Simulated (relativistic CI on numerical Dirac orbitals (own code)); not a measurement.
## One change at a time: Md LXXIV

Base calculation: Dirac-Coulomb-Breit CI, KLI orbitals optimised for each configuration, model QED (radiative potential, 1s self-energy scaled to tabulated hydrogen-like ionisation energies), unscaled Slater integrals.

CI space (outside the closed core [Ne]): 3s²3p⁶3d¹⁰, 3s²3p⁶3d⁹4s, 3s²3p⁶3d⁹4p, 3s²3p⁶3d⁹4d, 3s²3p⁵3d¹⁰4s, 3s²3p⁶3d⁹4f, 3s²3p⁶3d⁸4s², 3s²3p⁵3d¹⁰4p, 3s²3p⁶3d⁸4s4p, 3s²3p⁵3d¹⁰4d, 3s²3p⁶3d⁹5s, 3s²3p⁶3d⁸4s4d, 3s²3p⁶3d⁸4p², 3s²3p⁵3d¹⁰4f, 3s²3p⁵3d⁹4s², 3s3p⁶3d¹⁰4s, 3s²3p⁶3d⁹5p, 3s²3p⁶3d⁸4p4d, 3s²3p⁶3d⁹5d, 3s²3p⁵3d⁹4s4p, 3s²3p⁶3d⁹5f, 3s²3p⁶3d⁹5g, 3s3p⁶3d¹⁰4p, 3s²3p⁶3d⁸4d², 3s²3p⁵3d⁹4s4d, 3s²3p⁵3d⁹4p², 3s²3p⁴3d¹⁰4s², 3s3p⁶3d⁹4s², 3s3p⁶3d¹⁰4d, 3s²3p⁶3d⁹6s, 3s²3p⁵3d¹⁰5s, 3s²3p⁵3d⁹4p4d, 3s²3p⁶3d⁹6p, 3s²3p⁵3d¹⁰5p, 3s²3p⁶3d⁹6d, 3s²3p⁴3d¹⁰4s4p. Levels of other configurations are missing.

Variants: (1) valence Slater integrals scaled by 0.9; (2) Breit term removed; (3) QED terms removed. Shifts of the energy above 3s²3p⁶3d¹⁰ ¹S0, in eV, for the lowest level and the first level of each name with at least 55 % of one term (blank where a level changes its place among those of its configuration and J or its character, or is not in the variant):

```tsv
Level	Base	Δ(1)	Δ(2)	Δ(3)
3s²3p⁶3d¹⁰ ¹S0	0.00	0.00	0.00	0.00
3s²3p⁶3d⁹4s ³D3	3282.29	-0.05	+3.02	-5.66
3s²3p⁶3d⁹4s ¹D2	3285.52	-0.35	+2.78	-5.67
3s²3p⁶3d⁹4s ³D1	3575.91	-0.08	+7.36	-6.30
3s²3p⁶3d⁹4s ³D2	3577.66	-0.30	+7.69	-6.30
3s²3p⁶3d⁹4p ³F°2	3747.28	+0.06	+3.54	-1.84
3s²3p⁶3d⁹4p ³F°4	4001.05	+0.07	+4.23	-1.25
3s²3p⁶3d⁹4p ¹P°1	4004.92	-0.09	+3.65	-1.28
3s²3p⁶3d⁹4p ³D°3	4009.22	-0.72	+3.73	-1.25
3s²3p⁵3d¹⁰4s ³P°2	4168.95	-0.31	+10.08	-2.84
3s²3p⁵3d¹⁰4s ¹P°1	4174.76	-0.90	+10.11	-2.83
3s²3p⁶3d⁹4p ³P°0	4290.39	+0.57	+7.84	-1.88
3s²3p⁶3d⁹4d ³G5	4345.59	+0.28	+7.62	-0.22
3s²3p⁶3d⁹4d ³D3	4352.32	-0.29	+6.73	-0.22
```

At this charge energies of transitions that change n are usually good to better than 1 %, and those within a shell (Δn = 0) to a few per cent.

Ionisation energy from the two ground configurations alone: base 9434.11 eV; Breit term removed 9444.6 eV. The NIST ASD value (theoretical) is 9430 eV.

LS names give the leading component of a level, which can be under half, so a name can repeat, a term be missing and a line seem to break the LS rules.

Timing: 4 timed runs behind this took 2.4 to 5 s of wall time each, on one thread (processor not recorded).
